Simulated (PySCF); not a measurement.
**What settings do to a single point of [Ra(CN)3]−**

The sound run of [Ra(CN)3]− (singlet) uses PySCF 2.14.0, RKS TPSS, Ra CRENBL with ECP78, C def2-SVP, N def2-SVP; non-relativistic Hamiltonian with scalar-relativistic core potentials where named; density fitting; no spin-orbit coupling, grid (50, 194), threshold 1e-8 Eh and 55 cycles, at the relaxed geometry:

```xyz
7

Ra    0.0000    0.0000    0.0000
C     2.8653    0.0000    0.0000
N     4.0461    0.0000    0.0000
C    -1.4327    2.4814    0.0000
N    -2.0231    3.5040    0.0000
C    -1.4327   -2.4814    0.0000
N    -2.0231   -3.5040    0.0000
```

There Ra1 has a Mulliken charge of 1.08 e and the dipole about the centre of mass is 0.00 D. Each run below changes one thing and starts from free metal ions and neutral atoms unless it says otherwise; with 55 cycles, smearing, a level shift and second-order steps follow where DIIS fails, and their cycles count. Energy shifts count from the sound run.

```
                              change        outcome  cycles  energy shift (eV)  largest force component (eV/Å)  charge on Ra1 (e)  dipole about the centre of mass (D)
spin (2S) set to 12, limit 63 cycles  not converged      63                  –                               –                  –                                    –
                    threshold 0.0001      converged      10             0.0002                            0.01               1.08                                 0.03
```

Problem. One further run converged with energy shift (eV) 0.64, largest force component (eV/Å) 5.36, charge on Ra1 (e) 1.09, dipole about the centre of mass (D) 0.00. Which change was it?
A. charge changed by +1, spin kept, limit 85 cycles
B. start from a density of up to 30 smeared cycles (not counted)
C. all coordinates × 1.05

Solution. C.

Problem. And the other changes listed?

Solution. 
```tsv
change	outcome	cycles	energy shift (eV)	largest force component (eV/Å)	charge on Ra1 (e)	dipole about the centre of mass (D)
start from a density of up to 30 smeared cycles (not counted)	converged	7	0.0000	0.01	1.08	0.00
charge changed by +1, spin kept, limit 85 cycles	refused	–	–	–	–	–
```

Forces carry noise of the integration grid, about 0.01 to 0.03 eV/Å.

No frequency check is given that shows the relaxed geometry to be a minimum.

Time and hardware: 6 of the runs behind this (PySCF; inputs of 7 atoms; 1 unconverged or failed) lasted 3.1 to 18 s of wall time each (median 12 s), on 2 threads of AMD EPYC 9R45 (Zen 5). The hosts were shared with other jobs, which can slow a run.
